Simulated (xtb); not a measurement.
Input for xtb:
```
$ xtb mol.xyz --gfn 0 --chrg -1 --uhf 1 --grad --json

# file mol.xyz
5

Te     0.07557501     0.01248993     0.10337542
F      0.96051296     1.97270793    -0.10944578
F      1.54213324    -1.56088486    -0.10772023
F     -1.25744532    -1.53123361    -0.18942752
F     -1.68185650     1.04724648    -0.19068666
```

Problem. What partial charges in atom order does GFN0-xTB in xtb 6.7.1 give?

Solution. Te1 0.26, F2 -0.32, F3 -0.32, F4 -0.31, F5 -0.31

Problem. Estimate the total energy that GFN0-xTB returns for this input.

Solution. -20.1042 Eh
